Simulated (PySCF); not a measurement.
Isomers of C3H11NOSi3.

All values: CAM-B3LYP/def2-SVPD (PySCF) at PBE0-D3(BJ)/def2-SVP geometries, gas phase, one conformer each. Core orbitals are frozen in the response; Δα² is half the sum of the squared differences of the principal polarisabilities.

(1) Rank by mean static polarisability, lowest first.
A. `[CH3:1][CH2:2][O:3][Si@H:4]([C:5]#[N:6])[SiH2:7][SiH3:8]` with C1–C2–O3–Si4 176°, C2–O3–Si4–C5 -57°, O3–Si4–Si7–Si8 37°
B. `[CH3:1][C:2]#[C:3][Si@@H:4]([OH:5])[N:6]([SiH3:7])[SiH3:8]` with C3–Si4–O5–H 53°, C3–Si4–N6–Si7 -6°
C. `[CH:1]#[C:2][Si@@H:3]([O:4][SiH3:5])[SiH2:6][NH:7][CH3:8]` with C2–Si3–O4–Si5 -27°, C2–Si3–Si6–N7 61°, Si3–Si6–N7–C8 -62°
D. `[CH:1]#[C:2][SiH2:3][N:4]([SiH3:5])[SiH2:6][O:7][CH3:8]` with C2–Si3–N4–Si5 122°, Si3–N4–Si6–O7 -20°, N4–Si6–O7–C8 133°

(2) Rank by vertical ionisation energy (ΔSCF), highest first.
A. `[CH:1]#[C:2][Si@@H:3]([O:4][SiH3:5])[SiH2:6][NH:7][CH3:8]` with C2–Si3–O4–Si5 -27°, C2–Si3–Si6–N7 61°, Si3–Si6–N7–C8 -62°
B. `[CH:1]#[C:2][SiH2:3][N:4]([SiH3:5])[SiH2:6][O:7][CH3:8]` with C2–Si3–N4–Si5 122°, Si3–N4–Si6–O7 -20°, N4–Si6–O7–C8 133°
C. `[CH3:1][CH2:2][Si@H:3]([O:4][SiH3:5])[SiH2:6][C:7]#[N:8]` with C1–C2–Si3–O4 66°, C2–Si3–O4–Si5 -37°, C2–Si3–Si6–C7 -44°
D. `[CH3:1][CH2:2][O:3][Si@H:4]([C:5]#[N:6])[SiH2:7][SiH3:8]` with C1–C2–O3–Si4 176°, C2–O3–Si4–C5 -57°, O3–Si4–Si7–Si8 37°

(3) Rank by HOMO energy, lowest first.
A. `[CH:1]#[C:2][Si@@H:3]([O:4][SiH3:5])[SiH2:6][NH:7][CH3:8]` with C2–Si3–O4–Si5 -27°, C2–Si3–Si6–N7 61°, Si3–Si6–N7–C8 -62°
B. `[CH3:1][CH2:2][Si@H:3]([O:4][SiH3:5])[SiH2:6][C:7]#[N:8]` with C1–C2–Si3–O4 66°, C2–Si3–O4–Si5 -37°, C2–Si3–Si6–C7 -44°
C. `[CH3:1][CH2:2][O:3][Si@H:4]([C:5]#[N:6])[SiH2:7][SiH3:8]` with C1–C2–O3–Si4 176°, C2–O3–Si4–C5 -57°, O3–Si4–Si7–Si8 37°
D. `[CH3:1][C:2]#[C:3][Si@@H:4]([OH:5])[N:6]([SiH3:7])[SiH3:8]` with C3–Si4–O5–H 53°, C3–Si4–N6–Si7 -6°

Results:

(1) D (17.83 Å³), B (18.34 Å³), C (18.64 Å³), A (19.12 Å³).

(2) D (10.10 eV), C (9.92 eV), B (9.43 eV), A (8.63 eV).

(3) C (-9.48 eV), B (-9.32 eV), D (-8.93 eV), A (-8.00 eV).

All values together:

| SMILES | μ (D) | HOMO (eV) | LUMO (eV) | α (Å³) | Δα (Å³) | ΔSCF removal energy (eV) |
| --- | --- | --- | --- | --- | --- | --- |
| CCO[Si@H](C#N)[SiH2][SiH3] | 3.37 | -9.48 | -0.09 | 19.12 | 2.35 | 10.10 |
| C#C[SiH2]N([SiH3])[SiH2]OC | 1.63 | -8.93 | 0.61 | 17.83 | 4.80 | 9.43 |
| CC[Si@H](O[SiH3])[SiH2]C#N | 3.60 | -9.32 | 0.18 | 18.02 | 4.10 | 9.92 |
| CC#C[Si@@H](O)N([SiH3])[SiH3] | 2.87 | -8.93 | 0.63 | 18.34 | 7.89 | 9.42 |
| C#C[Si@@H](O[SiH3])[SiH2]NC | 1.75 | -8.00 | 0.13 | 18.64 | 4.48 | 8.63 |
| CC[SiH2][Si@@H](C#N)O[SiH3] | 3.01 | -9.38 | -0.23 | 18.05 | 3.63 | 9.99 |

Conformers: `[CH3:1][CH2:2][O:3][Si@H:4]([C:5]#[N:6])[SiH2:7][SiH3:8]` with C1–C2–O3–Si4 176°, C2–O3–Si4–C5 -57°, O3–Si4–Si7–Si8 37°; `[CH:1]#[C:2][SiH2:3][N:4]([SiH3:5])[SiH2:6][O:7][CH3:8]` with C2–Si3–N4–Si5 122°, Si3–N4–Si6–O7 -20°, N4–Si6–O7–C8 133°; `[CH3:1][CH2:2][Si@H:3]([O:4][SiH3:5])[SiH2:6][C:7]#[N:8]` with C1–C2–Si3–O4 66°, C2–Si3–O4–Si5 -37°, C2–Si3–Si6–C7 -44°; `[CH3:1][C:2]#[C:3][Si@@H:4]([OH:5])[N:6]([SiH3:7])[SiH3:8]` with C3–Si4–O5–H 53°, C3–Si4–N6–Si7 -6°; `[CH:1]#[C:2][Si@@H:3]([O:4][SiH3:5])[SiH2:6][NH:7][CH3:8]` with C2–Si3–O4–Si5 -27°, C2–Si3–Si6–N7 61°, Si3–Si6–N7–C8 -62°; `[CH3:1][CH2:2][SiH2:3][Si@@H:4]([C:5]#[N:6])[O:7][SiH3:8]` with C1–C2–Si3–Si4 58°, C2–Si3–Si4–C5 39°, Si3–Si4–O7–Si8 -87°.

**Question.** By how much does the ΔSCF value exceed −ε(HOMO) over the species that have both?

**Answer.** By 0.49 to 0.64 eV, 0.58 eV on average, over 6 species.

Timing: 6 timed runs behind this (TDDFT CAM-B3LYP/def2-SVPD; inputs of 19 atoms) needed 4 to 16 min of wall time each (median 10 min), on one thread of Arm Neoverse N1 or Arm Neoverse V2. The hosts were shared with other jobs.
